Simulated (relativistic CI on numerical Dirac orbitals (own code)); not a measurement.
**Mc⁵⁴⁺: sensitivity of the levels to the model**

Base calculation: Dirac-Coulomb-Breit CI, orbitals from a KLI potential per configuration, QED by a radiative potential, unscaled Slater integrals.

Configurations in the expansion (outside the closed core [Kr]): 4d10 4f14 5s, 4d10 4f14 5p, 4d10 4f14 5d, 4d10 4f13 5s2, 4d10 4f14 5f, 4d10 4f14 5g, 4d10 4f13 5s 5p, 4d9 4f14 5s2, 4d10 4f14 6s, 4d10 4f13 5s 5d, 4d10 4f14 6p, 4d9 4f14 5s 5p, 4d10 4f13 5s 5f, 4d10 4f14 6d, 4d10 4f13 5s 6s, 4d10 4f14 6f, 4d10 4f13 5s 5g. Double excitations out of closed p, d and f shells are left out; levels of such configurations are missing from the list, as are those of other unlisted configurations, and high levels can miss mixing partners.

The lowest level and the first level of each name with at least 55 % of one term (blank where a level has no safe partner in the second run):

| Level | Base (eV) | Shift (eV) |
| --- | --- | --- |
| 4d10 4f14 5s 2S_1/2 | 0.000 | 0.000 |
| 4d10 4f14 5p 2P°_1/2 | 120.152 | +0.316 |
| 4d10 4f13 5s2 2F°_7/2 | 423.977 | +1.347 |
| 4d10 4f14 5p 2P°_3/2 | 456.274 | +0.316 |
| 4d10 4f13 5s2 2F°_5/2 | 467.728 | +1.347 |
| 4d10 4f13 5s 5p 4G_5/2 | 574.858 | +1.654 |
| 4d10 4f14 5d 2D_3/2 | 637.507 | +0.593 |
| 4d10 4f14 5d 2D_5/2 | 693.268 | +0.592 |
| 4d10 4f13 5s 5p 4G_11/2 | 869.657 | +1.654 |
| 4d10 4f13 5s 5p 2D_3/2 | 872.039 | +1.654 |
| 4d10 4f14 5f 2F°_5/2 | 911.678 | +1.033 |
| 4d10 4f13 5s 5p 4D_1/2 | 911.744 | +1.654 |
| 4d10 4f13 5s 5p 4D_3/2 | 914.172 | +1.654 |
| 4d10 4f14 5f 2F°_7/2 | 927.689 | +1.033 |

At this charge energies of transitions that change n are usually good to better than 1 %, and those within a shell (Δn = 0) to a few per cent.

(1) One thing was changed in a second run, which moved the levels as shown. Which?
A. Breit term removed
B. configuration mixing switched off
C. one mean potential for all configurations
D. P86 correlation estimate
E. QED terms removed

Results:

(1) D. P86 correlation estimate. A correlation estimate moves all levels of a configuration together before mixing; mixed levels move by a weighted share.

LS names give the leading component of a level, which can be under half, so a name can repeat, a term be missing and a line seem to break the LS rules.

Cost: two timed runs behind this needed 1.3 s of wall time each, on one thread of Arm Neoverse V1. The hosts were shared, so the times are rough.
